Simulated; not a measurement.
Series Nb(Se)X3: PBE0-D4/def2-TZVP single points on relaxed structures, gas phase. Core potentials for Nb, no spin–orbit coupling. Binding counts from free atoms in the multiplicity of their measured ground term, without zero-point energy. Names give formal oxidation states. A dash marks a value that wasn't run or was left out as unsound. The structures are stationary points that may keep the symmetry of their start. Remarks come from the PBE and PBE0 runs and from stability tests at other levels; not every state was tested. HOMO above LUMO (over both spins in singlets and doublets, within one spin in higher multiplets; at PBE or PBE0), or a gap under 0.15 eV within one spin, warns that the state may not be the lowest or that an electron is smeared out.

```csv
species,atoms,state,geometry,HOMO (eV),LUMO (eV),gap (eV),vertical IE (eV),vertical triplet (eV),binding per atom (eV),point group (within 0.1 Å),remarks
NbSeCl3,5,singlet,PBE0-D4/def2-SVP,-8.05,-3.44,4.61,9.81,2.45,3.72,C3v,"restricted SCF unstable in HF, gap within one spin near zero at PBE or PBE0 (+1 doublet)"
NbSeF3,5,singlet,r2SCAN-D4/def2-SVP,-8.06,-2.96,5.10,10.19,2.72,4.53,C3v,–
NbSeBr3,5,singlet,PBE0-D4/def2-SVP,-7.87,-3.47,4.40,9.51,2.36,3.40,C3v,"restricted SCF unstable in HF, gap within one spin near zero at PBE or PBE0 (+1 doublet), HOMO above LUMO (+1 doublet)"
NbSe(OH)3 (NbSeO3H3),8,singlet,r2SCAN-D4/def2-SVP,-7.26,-1.85,5.41,9.25,3.07,4.18,C3v,–
NbSe(SMe)3 (C3H9NbS3Se),17,singlet,PBE-D4/def2-SVP,-7.08,-2.68,4.40,–,–,3.84,–,"gap within one spin near zero at PBE or PBE0 (+1 doublet), gap within one spin near zero at PBE or PBE0 (triplet), HOMO above LUMO (triplet)"
NbSe(OSiH3)3 (NbSi3SeO3H9),17,singlet,PBE-D4/def2-SVP,-7.01,-1.87,5.14,–,–,3.73,–,gap within one spin near zero at PBE or PBE0 (+1 doublet)
NbSe(OEt)3 (C6H15NbO3Se),26,singlet,r2SCAN-D4/def2-SVP,-6.76,-1.37,5.39,–,–,4.23,–,"gap within one spin near zero at PBE or PBE0 (+1 doublet), HOMO above LUMO (+1 doublet)"
```

The gap (eV) runs from 4.40 (NbSeBr3) to 5.41 (NbSe(OH)3). The vertical IE (eV) runs from 9.25 (NbSe(OH)3) to 10.19 (NbSeF3). The vertical triplet (eV) runs from 2.36 (NbSeBr3) to 3.07 (NbSe(OH)3).

Wall times, where recorded: PBE0-D4/def2-SVP relaxation (2 runs, 5 atoms), 9.5 to 29 s each on 2 to 4 threads; PBE0-D4/def2-TZVP single point (15 runs, 5 to 26 atoms), 3.8 s to 1.7 min each on 2 to 4 threads; r2SCAN-D4/def2-SVP relaxation (3 runs, 5 to 26 atoms), 15 s to 3 min each on 4 threads; PBE-D4/def2-SVP relaxation (2 runs, 17 atoms), 39 to 55 s each on 4 threads. They ran on various AMD EPYC, Arm Neoverse and Intel Xeon processors. Launch command of the longest: `dft run in.yaml --threads 4 --pin off --events-out ev --progress --plain --max-ram 6963MiB`. This isn't a like-for-like benchmark. The hosts were shared, and the program was a development build.
